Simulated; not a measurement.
The gradient vanishes at this geometry of [CH5O]+ (point group Cs).

```xyz
7

C     -0.6428     0.0000     0.1027
O      0.8028     0.0000    -0.3917
H     -1.2471     0.0001    -0.8073
H     -0.7694     0.9068     0.7001
H     -0.7694    -0.9070     0.6999
H      1.3129    -0.8057    -0.1518
H      1.3128     0.8058    -0.1519
```
Charge +1, spin multiplicity 1.

### Question
Minimum or saddle, according to PBE/def2-TZVP, restricted as run?

### Answer
First-order saddle, 244i cm⁻¹. Modes (cm⁻¹): 244i, 632, 803, 928, 1129, 1225, 1414, 1422, 1435, 1623, 3029, 3151 (the lowest ones). The lowest imaginary mode moves mainly H7, H6, H4, H5, H3. Stepping along it and relaxing lowers the energy by 1.23 kcal/mol: the bonds are kept (that point against this one: another conformation, H–C–O–H torsions 58/59/63/176° against 4/116/124°), and the point group is then Cs (minimum).
